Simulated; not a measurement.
GaH3 adduct: PBE-D4/def2-TZVP single points on relaxed structures, gas phase. Core potentials for Te, no spin–orbit coupling. Binding counts from free atoms in the multiplicity of their measured ground term, without zero-point energy. The structures are stationary points that may keep the symmetry of their start.

```json
{"species": "Ga(CO)H3 (CH3GaO)", "atoms": "6", "state": "singlet", "geometry": "PBE0-D4/def2-TZVP", "HOMO (eV)": "-7.14", "LUMO (eV)": "-3.01", "gap (eV)": "4.14", "binding per atom (eV)": "3.41", "point group (within 0.1 Å)": "–"}
{"species": "Ga(H2O)H3 (GaOH5)", "atoms": "7", "state": "singlet", "geometry": "r2SCAN-D4/def2-TZVP", "HOMO (eV)": "-6.47", "LUMO (eV)": "-1.52", "gap (eV)": "4.95", "binding per atom (eV)": "2.70", "point group (within 0.1 Å)": "–"}
{"species": "Ga(NH3)H3 (GaNH6)", "atoms": "8", "state": "singlet", "geometry": "PBE0-D4/def2-TZVP", "HOMO (eV)": "-6.23", "LUMO (eV)": "-1.05", "gap (eV)": "5.17", "binding per atom (eV)": "2.79", "point group (within 0.1 Å)": "C3v"}
{"species": "Ga(NCMe)H3 (C2H6GaN)", "atoms": "10", "state": "singlet", "geometry": "r2SCAN-D4/def2-SVP", "HOMO (eV)": "-6.08", "LUMO (eV)": "-1.63", "gap (eV)": "4.45", "binding per atom (eV)": "3.66", "point group (within 0.1 Å)": "–"}
{"species": "Ga(NH2Me)H3 (CH8GaN)", "atoms": "11", "state": "singlet", "geometry": "PBE-D4/def2-SVP", "HOMO (eV)": "-6.21", "LUMO (eV)": "-0.87", "gap (eV)": "5.34", "binding per atom (eV)": "3.18", "point group (within 0.1 Å)": "Cs"}
{"species": "Ga(SeMe2)H3 (C2H9GaSe)", "atoms": "13", "state": "singlet", "geometry": "PBE0-D4/def2-SVP", "HOMO (eV)": "-6.38", "LUMO (eV)": "-1.18", "gap (eV)": "5.19", "binding per atom (eV)": "3.25", "point group (within 0.1 Å)": "–"}
{"species": "Ga(TeMe2)H3 (C2H9GaTe)", "atoms": "13", "state": "singlet", "geometry": "PBE-D4/def2-SVP", "HOMO (eV)": "-6.05", "LUMO (eV)": "-1.99", "gap (eV)": "4.07", "binding per atom (eV)": "3.19", "point group (within 0.1 Å)": "–"}
{"species": "Ga(AsMe3)H3 (C3H12AsGa)", "atoms": "17", "state": "singlet", "geometry": "r2SCAN-D4/def2-SVP", "HOMO (eV)": "-6.27", "LUMO (eV)": "-0.28", "gap (eV)": "5.99", "binding per atom (eV)": "3.42", "point group (within 0.1 Å)": "C3v"}
```

(1) Estimate the rows for Ga(H2S)H3 (GaH5S) (singlet, PBE0-D4/def2-TZVP geometry); Ga(PH3)H3 (GaPH6) (singlet, PBE0-D4/def2-TZVP geometry); Ga(AsH3)H3 (GaAsH6) (singlet, B3LYP-D4/def2-TZVP geometry); Ga(CNMe)H3 (C2H6GaN) (singlet, r2SCAN-D4/def2-SVP geometry).

(1) 
| species | atoms | state | geometry | HOMO (eV) | LUMO (eV) | gap (eV) | binding per atom (eV) | point group (within 0.1 Å) |
| --- | --- | --- | --- | --- | --- | --- | --- | --- |
| Ga(H2S)H3 (GaH5S) | 7 | singlet | PBE0-D4/def2-TZVP | -6.64 | -1.47 | 5.17 | 2.39 | Cs |
| Ga(PH3)H3 (GaPH6) | 8 | singlet | PBE0-D4/def2-TZVP | -6.66 | -0.99 | 5.67 | 2.42 | – |
| Ga(AsH3)H3 (GaAsH6) | 8 | singlet | B3LYP-D4/def2-TZVP | -6.74 | -1.23 | 5.51 | 2.29 | C3 |
| Ga(CNMe)H3 (C2H6GaN) | 10 | singlet | r2SCAN-D4/def2-SVP | -6.19 | -1.82 | 4.37 | 3.58 | C3v |

The gap (eV) runs from 4.07 (Ga(TeMe2)H3) to 5.99 (Ga(AsMe3)H3).

Timing: 43 of the runs behind this (inputs of 6 to 17 atoms) took 0.6 to 40 s of wall time each (median 3.7 s), on 2 to 4 threads of various AMD EPYC, Arm Neoverse and Intel Xeon processors. Of these: PBE0-D4/def2-TZVP single point (12 runs, 6 to 17 atoms), 0.75 to 9 s each on 2 to 4 threads; PBE-D4/def2-TZVP single point (19 runs, 6 to 17 atoms), 0.6 to 29 s each on 2 to 4 threads; PBE0-D4/def2-TZVP relaxation (4 runs, 6 to 8 atoms), 3.1 to 9.6 s each on 4 threads; PBE-D4/def2-SVP relaxation (2 runs, 11 to 13 atoms), 6 to 13 s each on 2 to 4 threads; r2SCAN-D4/def2-TZVP relaxation (7 atoms), 13 s on 4 threads; PBE0-D4/def2-SVP relaxation (13 atoms), 40 s on 2 threads. Launch command of the longest: `dft run in.yaml --threads 2 --pin off --events-out ev --progress --plain --max-ram 32768MiB --backend cpu`. Each time covers all that its run computed. The hosts were shared, and the program was a development build.
